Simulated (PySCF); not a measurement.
**How methods differ on the ionisation energy of Bh⁹⁴⁺**

Bh⁹⁴⁺ [Ne] 3s2 3p1 [3p1/2^1, M_J = 1/2] → Bh⁹⁵⁺ [Ne] 3s2, as a difference of total energies. Computed with PySCF 2.14 in an uncontracted even-tempered set (17 s from 45 bohr⁻², ratio 2.4; 15 p from 59 bohr⁻², ratio 2.4; 4 d from 190 bohr⁻², ratio 2.6; 4 f from 290 bohr⁻², ratio 2.6), with the two-component X2C-1e Hamiltonian. Correlated levels: 1s2 frozen; the 44 highest virtual spinors dropped. "Screened" scales the spin-orbit matrix elements by Boettger's factors to mimic the two-electron term; Breit and QED terms are absent.

```
                    method  ionisation energy (eV)
           GHF (spin-free)                 15499.6
          GMP2 (spin-free)                 15500.4
 GHF (screened spin-orbit)                 17289.2
GMP2 (screened spin-orbit)                 17288.8
```

Breit and QED terms and the two-electron picture change are absent.

The spin-free rows lack the spin-orbit shift.

For comparison: 17300 ± 400 eV (theoretical estimate listed by NIST; NIST Atomic Spectra Database, ionization energies).
